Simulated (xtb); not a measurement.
C6H6, charge +1, doublet, at a GFN2-xTB geometry (benzene cation; this method's minimum is puckered, C2h, whereas the real cation is planar; a state made from the parent by changing its charge; the spin is typed, not shown lowest).

Input for xtb:
```
$ xtb mol.xyz --gfn 2 --chrg 1 --uhf 1 --hess --json

# file mol.xyz
12

C     -0.01688515     1.36947427     0.00961642
C      1.19379954     0.67131572     0.00390052
C      1.23406477    -0.71230281     0.09409357
C      0.01688515    -1.36947427    -0.00961642
C     -1.19379954    -0.67131572    -0.00390052
C     -1.23406477     0.71230281    -0.09409357
H     -0.01954353     2.44190082     0.18080582
H      2.12430322     1.20778904    -0.15663252
H      2.16826329    -1.25109082     0.10012212
H      0.01954353    -2.44190082    -0.18080582
H     -2.12430322    -1.20778904     0.15663252
H     -2.16826329     1.25109082    -0.10012212
```

Question: What does this run give for the harmonic frequencies (imaginary ones negative), total energy, zero-point energy, partial charges in atom order?

Answer: 
| Quantity | Result |
|---|---|
| harmonic frequencies (imaginary ones negative) | 132, 328, 334, 544, 648, 653, 674, 855, 856, 893, 909, 915, 1007, 1021, 1047, 1120, 1122, 1128, 1214, 1310, 1359, 1368, 1388, 1436, 2995, 3003, 3007, 3015, 3111, 3112 cm⁻¹ |
| total energy | -15.364354 Ha |
| zero-point energy | 57.9 kcal/mol |
| partial charges in atom order | C1 0.03, C2 0.03, C3 0.01, C4 0.03, C5 0.03, C6 0.01, H7 0.15, H8 0.15, H9 0.12, H10 0.15, H11 0.15, H12 0.12 |
